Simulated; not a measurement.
Program: an electronic-structure code.

The input (input.yaml):

```yaml
crystal:
  periodic: [false, false, false]
  atoms:
    - { symbol: "N", position_ang: [-1.536818, -0.856018, 0.65445] }
    - { symbol: Si, position_ang: [-0.30895, -0.093347, -0.403499] }
    - { symbol: C, position_ang: [1.111805, -1.36423, -0.610094] }
    - { symbol: F, position_ang: [0.744019, -2.474219, -1.405916] }
    - { symbol: Si, position_ang: [0.433997, 1.781939, 0.636275] }
    - { symbol: Cl, position_ang: [-1.17136, 3.146166, 0.86318] }
    - { symbol: H, position_ang: [-1.939364, -1.676342, 0.12758] }
    - { symbol: H, position_ang: [-2.362533, -0.202368, 0.71351] }
    - { symbol: H, position_ang: [-0.782372, 0.255361, -1.738672] }
    - { symbol: H, position_ang: [1.433493, -1.717651, 0.398452] }
    - { symbol: H, position_ang: [2.000308, -0.860202, -1.062424] }
    - { symbol: H, position_ang: [1.447972, 2.483473, -0.12759] }
    - { symbol: H, position_ang: [0.950202, 1.542638, 1.969649] }
magnetization:
  spin_polarized: true
  initial_magnetization: 1
basis:
  gaussian: { orbitals: STO-3G }
hamiltonian:
  xc: r2scan
  dispersion: d4
neb:
  order_check: false
  images: 5
  f_tol: 0.05
  max_iterations: 8
  initial_path: idpp
  final_atoms:
    - { symbol: "N", position_ang: [-1.70218596, -0.7906932, 0.46654066] }
    - { symbol: Si, position_ang: [-0.35470945, -0.05205228, -0.45962092] }
    - { symbol: C, position_ang: [1.08347146, -1.31430775, -0.42645577] }
    - { symbol: F, position_ang: [0.7470078, -2.54162678, -1.04403684] }
    - { symbol: Si, position_ang: [0.23932434, 1.89340143, 0.55611391] }
    - { symbol: Cl, position_ang: [1.95905507, 1.58246121, 1.75207637] }
    - { symbol: H, position_ang: [-1.85923326, -1.75012497, 0.05600389] }
    - { symbol: H, position_ang: [-2.59231648, -0.29006215, 0.20162195] }
    - { symbol: H, position_ang: [-0.68455512, 0.2399905, -1.85143412] }
    - { symbol: H, position_ang: [1.38082022, -1.49408532, 0.63391054] }
    - { symbol: H, position_ang: [1.97802297, -0.87237035, -0.92723755] }
    - { symbol: H, position_ang: [-0.77929296, 2.42085968, 1.44421276] }
    - { symbol: H, position_ang: [0.60499037, 2.93380998, -0.3867939] }
```

Command:

```bash
$ dft run input.yaml --threads 1 --pin off --max-ram 2048MiB --backend cpu --events-out ev --progress --plain --runs-dir out
```

**Question.** What happens when this is run?

**Answer.** The program refused the input.

```
Error: a molecule whose nuclei and cores have a total charge of 74 cannot have a net charge of 0 together with 1 unpaired electrons
```

Timing: the r2SCAN-D4/STO-3G path search behind this (13 atoms in its input) lasted 0.04 s of wall time on one thread of Arm Neoverse V1. The host was shared, so the time is rough. The program was a development build.
